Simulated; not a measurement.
H3BGeO, SMILES `[BH2][Ge][OH]` (charge 0, multiplicity 1).

Cartesian coordinates (Å):
```xyz
6

B     -1.0511     0.0817     0.0813
Ge     0.6631    -0.2868     1.2864
O      1.9357    -0.1760    -0.0035
H     -1.6813    -0.8104    -0.4076
H     -1.4984     1.1827    -0.0585
H      1.6320     0.0089    -0.8981
```
Charge 0, multiplicity 1.

### Question
Give the natural occupations of the active orbitals, the CASSCF energy and the corrected energy for frozen-core SC-NEVPT2@CASSCF(6e,6o)/cc-pVTZ // B3LYP-D3(BJ)/def2-TZVP.

### Answer

* **natural occupations**: 1.98, 1.97, 1.97, 0.03, 0.03, 0.02
* **CASSCF energy**: -2176.7971 Ha
* **corrected energy**: -2177.1863 Ha
